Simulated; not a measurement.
Rf3+, 101 electrons, occupied as [Rn] 5f14 7s1. Calculated with a radial shooting solver on a logarithmic mesh with Libxc functionals: Dirac Kohn-Sham, PBE, spin-unpolarised, spherical densities, finite nucleus; Fermi nuclear charge, rms radius 5.95 fm (estimated from 0.836 A^(1/3) + 0.57 fm).

Spin-orbit splittings of the eigenvalues, e(l+1/2) - e(l-1/2), with zeta = 2 splitting/(2l+1) and mean radii in bohr:

| shell | occ. | splitting (eV) | zeta (eV) | <r> j=l-1/2 | <r> j=l+1/2 |
|---|---|---|---|---|---|
| 2p | 6 | 7192 | 4794 | 0.03662 | 0.04863 |
| 3p | 6 | 1709 | 1139 | 0.1130 | 0.1344 |
| 3d | 10 | 317.5 | 127.0 | 0.1151 | 0.1211 |
| 4p | 6 | 472.0 | 314.7 | 0.2575 | 0.2977 |
| 4d | 10 | 81.68 | 32.67 | 0.2903 | 0.3016 |
| 4f | 14 | 23.21 | 6.631 | 0.2826 | 0.2879 |
| 5p | 6 | 126.4 | 84.28 | 0.5391 | 0.6224 |
| 5d | 10 | 18.46 | 7.383 | 0.6732 | 0.7008 |
| 5f | 14 | 3.003 | 0.8581 | 0.9221 | 0.9498 |
| 6p | 6 | 20.95 | 13.96 | 1.251 | 1.504 |
| 6d | 0 | 1.503 | 0.6013 | 2.067 | 2.173 |
| 7p | 0 | 3.209 | 2.140 | 3.122 | 3.593 |

The calculation behind this needed 0.32 s (wall time) on one thread (processor not recorded).
